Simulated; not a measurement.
Values are calculated unless marked as measured or tabulated.
Hg IV, configuration [Xe] 4f14 5d9 (the NIST ground configuration).

Code: a radial shooting solver on a logarithmic mesh with Libxc functionals. Model: scalar-relativistic Kohn-Sham, PBE, spin-polarised, spherical densities, point nucleus; open shells are filled with parallel spins first (spin-orbit coupling, left out, can overturn this in heavy ions).

Energy parts (eV):
total: -533896.18
kinetic: 599526.34
electron-nucleus: -1327640.93
Hartree: 204266.79
exchange-correlation: -10048.37

Orbitals (lengths in bohr, moments of r in powers of bohr; r(90%) holds 90 % of the orbital's charge):
\begin{tabular}{lrrr}
orbital & occ. & eigenvalue (eV) & r(90%) \\ \hline
1s up & 1 & -83222.87 & 0.0303 \\
1s down & 1 & -83222.87 & 0.0303 \\
2s up & 1 & -14777.93 & 0.109 \\
2s down & 1 & -14777.85 & 0.109 \\
2p up & 3 & -12745.61 & 0.103 \\
2p down & 3 & -12745.54 & 0.103 \\
3s up & 1 & -3533.158 & 0.265 \\
3s down & 1 & -3533.125 & 0.265 \\
3p up & 3 & -2946.120 & 0.272 \\
3p down & 3 & -2946.082 & 0.272 \\
3d up & 5 & -2329.257 & 0.256 \\
3d down & 5 & -2329.193 & 0.256 \\
4s up & 1 & -803.7788 & 0.572 \\
4s down & 1 & -803.6953 & 0.572 \\
4p up & 3 & -611.3551 & 0.617 \\
4p down & 3 & -611.2780 & 0.617 \\
4d up & 5 & -383.2547 & 0.669 \\
4d down & 5 & -383.1654 & 0.669 \\
4f up & 7 & -130.3955 & 0.772 \\
4f down & 7 & -130.2731 & 0.771 \\
5s up & 1 & -152.6876 & 1.28 \\
5s down & 1 & -152.1433 & 1.28 \\
5p up & 3 & -100.8676 & 1.49 \\
5p down & 3 & -100.2051 & 1.49 \\
5d up & 5 & -42.8256 & 2.09 \\
5d down & 4 & -42.1032 & 2.10 \\
6s up & 0 & -34.3612 & 3.18 \\
6s down & 0 & -33.9277 & 3.20 \\
6p up & 0 & -24.2271 & 3.91 \\
6p down & 0 & -23.9395 & 3.93 \\
\end{tabular}

The highest occupied level is 5d down at -42.103 eV. For comparison, the ionisation energy in NIST's Atomic Spectra Database is 48.6 eV (measured). In exact Kohn-Sham theory the highest level is minus the ionisation energy, but local and semilocal functionals leave it too shallow, through self-interaction and a potential that decays too fast; potentials with the right tail come closer. Summed over all electrons, <r^2> = 37.54 bohr^2, which gives a Langevin (diamagnetic) susceptibility term of -29.7 x 10^-6 cm^3/mol. The density falls to 0.001 e/bohr^3 at r = 3.25 bohr. Spin moment in Bohr magnetons: 1.

Timing: the calculation behind this took 0.44 s on one thread (processor not recorded).
